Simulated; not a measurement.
The numbers below are computed, except where a source is named.
Bh, 107 electrons, occupied as [Hg] 5f14 6p4 6d7 7s2 (not the ground configuration). Code: a radial shooting solver on a logarithmic mesh with Libxc functionals. Model: Dirac Kohn-Sham, PBEsol, spin-unpolarised, spherical densities, point nucleus; open shells fill j = l - 1/2 first.

Normalised radial functions P(r) = r R(r) (large component), r in bohr:

r	5f7/2
0.0008759	0.0000
0.001197	0.0000
0.001648	0.0000
0.002251	0.0000
0.003076	0.0000
0.004202	0.0000
0.00574	0.0000
0.007842	0.0001
0.01071	0.0004
0.01475	0.0014
0.02016	0.0042
0.02754	0.0120
0.03762	0.0320
0.05139	0.0791
0.07021	0.1758
0.09592	0.3399
0.1321	0.5500
0.1805	0.6690
0.2465	0.5016
0.3368	-0.0470
0.4601	-0.7553
0.6286	-1.1793
0.8588	-1.1011
1.183	-0.7089
1.616	-0.3338
2.207	-0.1128
3.016	-0.0259
4.12	-0.0036
5.628	-0.0003
7.689	0.0000

5f7/2: eigenvalue -37.488 eV, 1 radial node at r = 0.330 bohr, <r> = 0.838 bohr, 90 % of the charge inside 1.29 bohr.

The run behind this took 0.32 s on one thread (processor not recorded).
